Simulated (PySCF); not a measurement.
C₄H₅ (SMILES [CH-]1[C@@H]2C[C@H]12), charge -1, singlet, at a GFN2-xTB geometry.

Input for PySCF:
```python
from pyscf import gto, scf, ci

mol = gto.Mole()
mol.atom = '''
    C    -0.01348128    1.18155902    0.44895058
    C     0.00640291   -1.09047136    0.32460397
    C     0.75400431    0.06221722   -0.26521490
    C    -0.75049844    0.04972316   -0.27751056
    H    -0.01520664    2.09591209   -0.26903994
    H    -0.00145211   -1.21255464    1.40980063
    H     0.01870869   -2.05397794   -0.20208349
    H     1.39180994   -0.01229614   -1.15053042
    H    -1.37242485   -0.03525157   -1.17312134
'''
mol.basis = 'def2-svp'
mol.charge = -1
mol.verbose = 4
mol.max_memory = 1800
mol.build()

mf = scf.RHF(mol)
mf.kernel()

myci = ci.CISD(mf, frozen=4)
myci.kernel()
print('E(CISD) = %.10f' % myci.e_tot)
```

**Question.** What does this run give for the SCF-reference HOMO energy, total energy, number of basis functions, nuclear repulsion energy?

**Answer.** 
```json
{
 "SCF-reference HOMO energy": "-0.46 eV",
 "total_energy": "-154.5645 Eh",
 "number_of_basis_functions": "81",
 "nuclear_repulsion_energy": "107.4603 Eh"
}
```
